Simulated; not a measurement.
PBE exchange is replaced step by step with exact exchange (0 % is PBE, 25 % PBE0; no dispersion term), basis def2-TZVP. System: Mo(CH)(OH)3 (CH₄MoO₃). Total charge 0; singlet. Geometry: r2SCAN-D4/def2-SVP.

Geometry of the singlet:

Cartesian coordinates in Å:
```
Mo 0.1023 0.0409 0.3521
C -0.3765 -0.1506 -1.2951
H -0.6805 -0.2723 -2.3413
O -1.2778 -0.7178 1.3872
H -2.0682 -1.1168 1.0013
O 0.2827 1.8962 0.6294
H 0.1217 2.5510 -0.0622
O 1.7356 -0.8826 0.5302
H 2.1606 -1.3480 -0.2017
```

In the def2 sets Mo takes a core potential; there is no spin–orbit coupling. The restricted singlet is unstable towards broken spin symmetry in Hartree–Fock (as tested in another run); at PBE with 5 % exact exchange/def2-TZVP, PBE with 10 % exact exchange/def2-TZVP, PBE with 15 % exact exchange/def2-TZVP, PBE0-D4/def2-TZVP and others this wasn't settled.

| exact exchange (%) | HOMO (eV) | LUMO (eV) | gap (eV) |
| --- | --- | --- | --- |
| 0 | -6.10 | -1.89 | 4.21 |
| 5 | -6.36 | -1.73 | 4.63 |
| 10 | -6.62 | -1.57 | 5.05 |
| 15 | -6.88 | -1.40 | 5.47 |
| 25 | -7.40 | -1.08 | 6.32 |
| 35 | -7.92 | -0.75 | 7.18 |
| 50 | -8.71 | -0.25 | 8.46 |

Timing: 7 timed runs behind this (inputs of 9 atoms) needed 1.9 to 2.2 s of wall time each (median 2 s), on 4 threads of Arm Neoverse V2. For example: PBE0-D4/def2-TZVP single point, 2.2 s. Launch command: `dft run in.yaml --threads 4 --pin off --events-out ev --progress --plain --max-ram 3916MiB`. The hosts were shared, so the times are rough. The program was a development build.
